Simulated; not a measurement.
Reaction: ZrO2 (SMILES [O]=[Zr]=[O]) → ZrO2+ (parent SMILES [O]=[Zr]=[O], doublet) + e-
Each species at its own B3LYP-D3(BJ)/def2-TZVP minimum.

Total energies in hartree. Radicals and triplets start from unrestricted determinants; spin-orbit coupling is neglected. Cores are frozen in correlated methods (noble-gas shells, and filled d and f shells in the p block). Past Kr the def2 sets carry scalar-relativistic core potentials. The T1 diagnostic of O2Zr ([O]=[Zr]=[O], singlet) reaches 0.037 in the sets run. The UHF reference of O2Zr+ (parent SMILES [O]=[Zr]=[O], doublet) is spin-contaminated (<S^2> up to 0.28 over the pure value in the sets run). The spin of O2Zr+ (parent SMILES [O]=[Zr]=[O], doublet) was assumed, and the state is the lowest solution found for it.

```csv
species,HF/def2-TZVPP,CCSD(T)/def2-TZVPP,HF/def2-QZVPP,CCSD(T)/def2-QZVPP,CCSDT(Q)/def2-TZVPP
1: ZrO2 (SMILES [O]=[Zr]=[O]),-196.33180,-196.96631,-196.34188,-197.01598,-196.96817
"2: ZrO2+ (parent SMILES [O]=[Zr]=[O], doublet)",-196.06398,-196.64095,-196.07340,-196.68625,-196.64661
```

Q: Work out the adiabatic ionisation energy (electronic) in eV: take Hartree-Fock from def2-QZVPP, extrapolate the CCSD(T) correlation energy as X^-3 (X = 3, 4), and add CCSDT(Q) - CCSD(T) in def2-TZVPP. 1 hartree = 27.211 eV.

A: 
Species 1: correlation (64·(-0.67410) - 27·(-0.63451))/37 = -0.70299; step -0.00186; E1 = -196.34188 + (-0.70299) + (-0.00186) = -197.04673
Species 2: correlation (64·(-0.61285) - 27·(-0.57697))/37 = -0.63903; step -0.00566; E2 = -196.07340 + (-0.63903) + (-0.00566) = -196.71809
-1·E1 +1·E2 = 0.32864 hartree = 8.94 eV.
